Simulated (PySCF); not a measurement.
ClF2HSeSi, SMILES F[Si](F)(Cl)[SeH]. Atoms are numbered in the order given.

```xyz
6

F     -1.3924    -0.9253    -1.0987
Si    -0.5961    -0.3025     0.1487
F     -0.7021    -1.3554     1.3585
Cl    -1.5373     1.3953     0.7738
Se     1.5137     0.0112    -0.5385
H      1.8643     0.6597     0.7359
```
Charge 0, spin multiplicity 1.

The structure is a stationary point at r2SCAN-D4/def2-SVP. The structure was generated by enumeration, and PubChem lists no compound with its InChIKey, so it may never have been made. The values are those of a single conformer.

These are PySCF with M06-2X/def2-TZVP values and carry that method's errors.

Atomic charges (e):

```csv
atom,IAO,Löwdin,meta-Löwdin,Mulliken
F1,-0.54,0.02,-0.50,-0.30
Si2,1.48,-0.56,1.36,0.85
F3,-0.54,0.02,-0.50,-0.30
Cl4,-0.30,0.28,-0.27,-0.17
Se5,-0.19,0.18,-0.18,-0.24
H6,0.07,0.07,0.08,0.16
```

Problem. Give the Mayer and Wiberg (Löwdin basis) orders of the bonds. (An estimate is asked for; the answer gives what the named calculation found.)

Solution. 
```
bond     Mayer  Wiberg
-------  -----  ------
F1–Si2    1.11    1.72
Si2–F3    1.12    1.72
Si2–Cl4   1.24    1.87
Si2–Se5   1.19    1.64
Se5–H6    0.93    0.99
```
